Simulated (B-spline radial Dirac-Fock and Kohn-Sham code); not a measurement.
X-ray form factors of darmstadtium in several charge states

These are calculated numbers from an atomic code on a B-spline grid; the model is configuration-average Dirac-Fock orbitals.

Configurations: Ds⁷⁷⁺ [Ar] 3d10 4s2 4p3; Ds⁷⁸⁺ [Ar] 3d10 4s2 4p2; Ds⁸⁰⁺ [Ar] 3d10 4s2; Ds⁸¹⁺ [Ar] 3d10 4s1. The first column is f₀ of Ds⁷⁷⁺, the others are differences from it.

```tsv
s (Å⁻¹)	Ds⁷⁷⁺	Δ Ds⁷⁸⁺	Δ Ds⁸⁰⁺	Δ Ds⁸¹⁺
0	33.000	-1.000	-3.000	-4.000
0.05	32.990	-0.999	-2.997	-3.996
0.1	32.959	-0.995	-2.986	-3.982
0.15	32.907	-0.990	-2.969	-3.960
0.2	32.835	-0.981	-2.945	-3.929
0.25	32.742	-0.971	-2.915	-3.890
0.3	32.630	-0.959	-2.878	-3.843
0.35	32.499	-0.944	-2.835	-3.787
0.4	32.348	-0.928	-2.785	-3.724
0.45	32.179	-0.909	-2.731	-3.653
0.5	31.992	-0.889	-2.671	-3.576
0.6	31.566	-0.843	-2.536	-3.401
0.7	31.078	-0.792	-2.383	-3.204
0.8	30.532	-0.736	-2.217	-2.989
0.9	29.935	-0.677	-2.040	-2.759
1	29.295	-0.615	-1.857	-2.520
1.1	28.618	-0.552	-1.669	-2.275
1.2	27.912	-0.489	-1.482	-2.029
1.4	26.440	-0.368	-1.119	-1.550
1.6	24.930	-0.258	-0.788	-1.110
```
